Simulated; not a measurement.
Reactions of AlClFH3Si, SMILES `[F][Al]([SiH3])[Cl]`.

Isolated molecules relaxed with PBE0-D4/def2-TZVP; ΔE leaves out vibrations. CBS: MP2 limit from def2 TZ/QZ plus the TZ coupled-cluster correction, frozen cores. This one scheme is used for every species. For Br outer-core shells are correlated without core-valence functions, which leaves a few kJ/mol of doubt a bond. Scalar relativity is left out up to krypton. Each species was taken in one conformer, which may not be the lowest.

| reaction | CCSD(T)/CBS(def2) (kJ/mol) |
| --- | --- |
| `[F][Al]([SiH3])[Cl]` + HBr → `[F][Al]([Cl])[Br]` + SiH₄ | -144 |
| `[F][Al]([SiH3])[Cl]` + HCl → `[SiH3][Al]([Cl])[Cl]` + H–F | 19 |
| `[F][Al]([SiH3])[Cl]` + ethane → `C[CH2][Al]([SiH3])[Cl]` + H–F | 196 |
| `[F][Al]([SiH3])[Cl]` + H₂O → `[OH][Al]([SiH3])[Cl]` + H–F | 44 |
| `[F][Al]([SiH3])[Cl]` + H₂O → `[OH][Al]([F])[SiH3]` + HCl | 25 |
| `[F][Al]([SiH3])[Cl]` + CH₃SH → `C[S][Al]([F])[Cl]` + SiH₄ | ? |
| `[F][Al]([SiH3])[Cl]` + H–F → `[F][Al]([F])[SiH3]` + HCl | ? |
| `[F][Al]([SiH3])[Cl]` + CH₃NH₂ → `C[NH][Al]([F])[Cl]` + SiH₄ | ? |
| `[F][Al]([SiH3])[Cl]` + CH₄ → `[CH3][Al]([SiH3])[Cl]` + H–F | 189 |
| `[F][Al]([SiH3])[Cl]` + NH₃ → `[NH2][Al]([F])[SiH3]` + HCl | 70 |

**Question.** Fill in the missing values. (An estimate is asked.)

**Answer.** The calculation gave: `[F][Al]([SiH3])[Cl]` + CH₃SH → `C[S][Al]([F])[Cl]` + SiH₄: -95.2 kJ/mol; `[F][Al]([SiH3])[Cl]` + H–F → `[F][Al]([F])[SiH3]` + HCl: -20.7 kJ/mol; `[F][Al]([SiH3])[Cl]` + CH₃NH₂ → `C[NH][Al]([F])[Cl]` + SiH₄: -82.4 kJ/mol.

Largest T1 diagnostic: 0.014, for `[F][Al]([F])[SiH3]`.

Wall-clock times of runs on species here (2 to 13 atoms): PBE0-D4/def2-TZVP relaxation (21 runs), 0.65 s to 4.9 min each; PBE0-D4/def2-TZVP vibrational analysis (20 runs), 0.8 s to 3.5 min each. They ran on 2 to 4 threads of various AMD EPYC, Arm Neoverse and Intel Xeon processors (where recorded). Some hosts were shared, and the program was a development build.
